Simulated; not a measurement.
Harmonic frequencies (cm⁻¹) at PBE0-D4/def2-TZVP from the program: 31, 44, 162, 189, 241, 278, 516, 606, 636, 664, 695, 756, 772, 861, 900, 1283, 1441, 1444, 1514, 2259, 2413, 3055, 3143, 3149.

Each molecule was computed in one conformer, which needn't be the lowest.

Question: Which molecule is it?
A. `C[SiH](C)Br`
B. `C[SiH](O)Cl`
C. `C[SiH](Cl)N=C=O`
D. `CO[SiH](Cl)C#N`

Answer: C.

Wall times of runs on species here: PBE0-D4/def2-TZVP vibrational analysis (4 runs), 2 to 3 min each. They ran on 2 to 4 threads of Arm Neoverse V1 or Intel Xeon at 2.6 GHz (where recorded). Some shared hosts; development build.
